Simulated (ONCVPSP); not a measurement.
**Varying the ONCV potential for Np**

Base potential:

- Element: neptunium
- Generator: ONCVPSP 4.0.1
- Type: optimised norm-conserving Vanderbilt (ONCV)
- Functional: LDA (Perdew-Wang 92)
- Relativity: scalar-relativistic
- Frozen core: [Xe] 4f14 5d10
- Valence charge: 15
- Reference configuration: 5f4 6s2 6p6 6d1 7s1.5 7p0.5
- Partial waves: 6s+7s: rc 2.30 bohr, ncon 4, nbas 7, qcut 4.4 1/bohr, 2 projectors; 6p+7p: rc 3.50 bohr, ncon 4, nbas 7, qcut 3.3 1/bohr, 2 projectors; 6d: rc 2.85 bohr, ncon 4, nbas 8, qcut 3.3 1/bohr, 2 projectors, debl 3.9 Ha; 5f: rc 1.10 bohr, ncon 4, nbas 8, qcut 11.2 1/bohr, local
- Local potential: the f channel
- Core correction: Teter function fitted to the true core (icmod 2), fcfact 0.5

All-electron outer shells of the reference configuration (LDA (PZ), scalar-relativistic, ld1.x):

| shell | level (eV) | outermost node (bohr) | outermost maximum (bohr) |
| --- | --- | --- | --- |
| 5p | -218.05 | 0.40 | 0.69 |
| 5d | -105.41 | 0.42 | 0.78 |
| 6s | -50.93 | 0.76 | 1.31 |
| 6p | -24.87 | 0.87 | 1.58 |
| 5f | -5.14 | 0.43 | 1.02 |
| 7s | -4.96 | 1.71 | 3.34 |
| 6d | -3.00 | 1.05 | 2.35 |
| 7p | -1.58 | 2.16 | 4.85 |

Cutoffs, loose and tight: the cutoffs (Ha) at which the residual kinetic energy of the hardest occupied pseudo-wave falls to 1 and 0.1 mHa per electron. They do not see the model core or the augmentation charge, which bear on the density cutoff. Test errors are all-electron minus pseudo excitation energies from the reference, over the configurations 5f4 6s2 6p6 6d1 7s2 7p0; 5f4 6s2 6p6 6d1 7s1 7p0; 5f4 6s2 6p6 6d1 7s0 7p0; 5f5 6s2 6p6 6d1 7s0 7p0. A dash means not determined; rows that change the core or the reference have their own tests. The largest error is taken over the tests solved by every variant that gives reliable tests at all: 5f4 6s2 6p6 6d1 7s0 7p0; 5f4 6s2 6p6 6d1 7s1 7p0; 5f4 6s2 6p6 6d1 7s2 7p0.

A true bound ghost makes a file unfit for plane-wave use even where its test errors are small: the radial tests pick states by their node count and pass the ghost by.

| change | outcome | cutoff, loose | cutoff, tight | bound ghosts | GHOST(+) flags above zero | largest test error (meV) |
| --- | --- | --- | --- | --- | --- | --- |
| base | generated | 60 Ha | 163 Ha | s, p | d | -11 |
| s: qcut 2.9; p: qcut 2.1; d: qcut 2.1; f: qcut 7.3 | failed: ERROR pspot: first pseudo wave function has node, program will stop | – | – | – | – | – |
| s: qcut 3.4; p: qcut 2.5; d: qcut 2.5; f: qcut 8.6 | generated | 203 Ha | 232 Ha | p | d | -16 |
| s: qcut 4.2; p: qcut 3.1; d: qcut 3.1; f: qcut 10.7 | generated | 60 Ha | 199 Ha | s, p | d | -12 |
| s: qcut 4.6; p: qcut 3.4; d: qcut 3.4; f: qcut 11.7 | generated | 61 Ha | 94 Ha | s, p | d | -11 |
| s: qcut 5.1; p: qcut 3.8; d: qcut 3.8; f: qcut 12.9 | generated | 67 Ha | 76 Ha | s, p | d | -10 |
| s: qcut 6.3; p: qcut 4.7; d: qcut 4.7; f: qcut 15.9 | generated | 78 Ha | 94 Ha | s, p | d | -9.2 |

What comes out with this change to the base: s: qcut 3.8; p: qcut 2.9; d: qcut 2.9; f: qcut 9.7?

outcome: generated; cutoff, loose: 137 Ha; cutoff, tight: 218 Ha; bound ghosts: s, p; GHOST(+) flags above zero: d; largest test error (meV): -16.

What comes out with this change to the base: s: qcut 6; p: qcut 4.5; d: qcut 4.5; f: qcut 15.2?

outcome: generated; cutoff, loose: 75 Ha; cutoff, tight: 90 Ha; bound ghosts: s, p; GHOST(+) flags above zero: d; largest test error (meV): -9.3.

What comes out with this change to the base: s: qcut 5.4; p: qcut 4.1; d: qcut 4.1; f: qcut 13.8?

outcome: generated; cutoff, loose: 70 Ha; cutoff, tight: 81 Ha; bound ghosts: s, p; GHOST(+) flags above zero: d; largest test error (meV): -9.7.

Timing: 10 timed runs behind this (1 unconverged or failed) lasted 3 to 9.4 s of wall time each (median 8.2 s), on one thread (processor not recorded).
